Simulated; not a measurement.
The gradient vanishes at this geometry of [W(O)F3]+ (point group C3v).

```xyz
5

W     -0.0199    -0.0102     0.0235
O      1.0020     0.5152    -1.1792
F      1.0061    -0.9010     1.1982
F     -1.2304    -1.0695    -0.7759
F     -0.7578     1.4655     0.7334
```
Charge +1, spin multiplicity 1.

### Question
Is this stationary point a minimum or a saddle point for r2SCAN/def2-TZVP with def2 ECPs, unrestricted as run? Give the evidence from the Hessian.

### Answer
Minimum. Modes (cm⁻¹): 189, 189, 215, 298, 298, 797 (the lowest ones). No other multiplicity that converged ends lower. At this point <S²> = 0.00. Spin–orbit coupling is left out, which matters for heavy atoms.
